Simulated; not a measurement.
Effect of the nuclear size on neutral curium, [Rn] 5f7 6d1 7s2. All-electron calculation, Dirac Kohn-Sham, relativistic LDA (MacDonald-Vosko exchange, VWN5 correlation), spin-unpolarised, spherical densities, finite nucleus; open shells fill j = l - 1/2 first; Fermi nuclear charge, rms radius 5.8153 fm. Program: a radial shooting solver on a logarithmic mesh with Libxc functionals. The rms radius is varied about that value; shifts are against it.

rms radius (fm)  total energy shift (eV)  density at nucleus (e/bohr^3)  1s1/2 shift (meV)  2s1/2 shift (meV)  6s1/2 shift (meV)  6p1/2 shift (meV)  7s1/2 shift (meV)  6d3/2 shift (meV)  7p1/2 (empty) shift (meV)
5.1931                              -106                      9.134e+06             -40300              -7100              -23.0              0.459              -1.48               1.50                      0.619
5.5885                             -39.3                      8.724e+06             -14900              -2620              -8.50              0.168             -0.547              0.554                      0.228
5.8153                                 0                       8.51e+06              0.000              0.000              0.000              0.000              0.000              0.000                      0.000
6.0537                              41.9                      8.298e+06              15900               2800               9.07             -0.178              0.584             -0.592                     -0.244
7.1993                               252                      7.442e+06              95600              16800               54.4              -1.05               3.50              -3.55                      -1.46

Slopes of the eigenvalues against <r^2> in GHz/fm^2, as finite differences over the two radii next to the reference (eigenvalue slopes, not the field-shift constants of lines): 1s1/2 1380000, 2s1/2 242000, 6s1/2 784, 6p1/2 -15.5, 7s1/2 50.5, 6d3/2 -51.2, 7p1/2 (empty) -21.1.

Timing: 5 timed runs behind this needed 0.19 to 0.22 s of wall time each (median 0.19 s), on one thread (processor not recorded).
